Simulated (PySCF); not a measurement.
**C₆ coefficients of unlike pairs at PBE0**

Calculated with PySCF 2.14 from the dipole response of each species, C₆(A,B) = (3/π) ∫ α_A(iu) α_B(iu) du, in atomic units, from isotropic polarisabilities. For ions this is the dispersion term alone; charge-induced terms of lower order in 1/R come first.

```csv
species,configuration,basis,relativity,α (bohr³),C₆ (like pair)
Zr³⁺,[Kr] 4d1 (2D),aug-cc-pwCVTZ-PP with ECP28MDF (8s8p7d4f3g),core potential,5.653,23.10
Pt⁺,[Xe] 4f14 5d9 (2D),def2-TZVPPD with the def2 core potential (60 electrons) (6s5p3d2f1g),core potential,13.05,89.27
At,[Xe] 4f14 5d10 6s2 6p5 (2P),aug-cc-pVQZ-PP with ECP60MDF (7s7p5d3f2g),core potential,40.11,492.6
C,[He] 2s2 2p2 (3P),aug-cc-pVTZ (5s4p3d2f),none,12.55,50.47
```

Task: Estimate C₆ for At with Zr³⁺.

Result: The integral gives 98.82. The combination rule 2 C_A C_B / (C_A α_B/α_A + C_B α_A/α_B) gives 97.54 and the geometric mean 106.7.

No spin-orbit coupling is included.

The other pairs:

```csv
pair,C₆
"At, Pt⁺",200.3
"C, At",157.5
"C, Zr³⁺",31.55
"C, Pt⁺",63.91
"Pt⁺, Zr³⁺",45.20
```
